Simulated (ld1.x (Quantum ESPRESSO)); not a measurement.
Rh (Z = 45): TM pseudisation with LDA (PZ), scalar-relativistic reference atom.

rhodium (Rh), norm-conserving Troullier–Martins (Kleinman–Bylander form), made with ld1.x (Quantum ESPRESSO) 7.5 (LDA (PZ), scalar-relativistic). Core [Kr], reference 4d8 5s0 5p0 (charge +1). Waves: 5s (bound, empty): rc 1.95 bohr; 4d (bound): rc 1.70 bohr; 5p (bound, empty): rc 3.50 bohr. Local part: the p channel. Core correction: none.

All-electron outer shells of the reference configuration (LDA (PZ), scalar-relativistic, ld1.x):

| shell | level (eV) | outermost node (bohr) | outermost maximum (bohr) |
| --- | --- | --- | --- |
| 4p | -58.32 | 0.47 | 0.94 |
| 4d | -13.85 | 0.46 | 1.15 |
| 5s | -11.12 | 1.19 | 2.51 |
| 5p | -6.34 | 1.34 | 3.14 |

What the tests gave:

| Item | Value |
| --- | --- |
| Cutoffs needed | 55 Ry and 70 Ry (the cutoffs (Ry, on a coarse ladder) from which the occupation-weighted sum of valence levels, in a spherical-Bessel basis at the reference potential, stays within 10 and 1 mRy of its value at 400 Ry) |
| Ghost test | no extra level below or beside the all-electron valence levels (s, d, p, f tested) (spherical-Bessel basis up to 400 Ry, 20 bohr box) |
| Largest excitation error | -1773 meV (all-electron minus pseudo) for 4d5 5s0 5p0, out of 7 test configurations |

Generation and tests took about 2.8 s on one core of a shared server CPU.
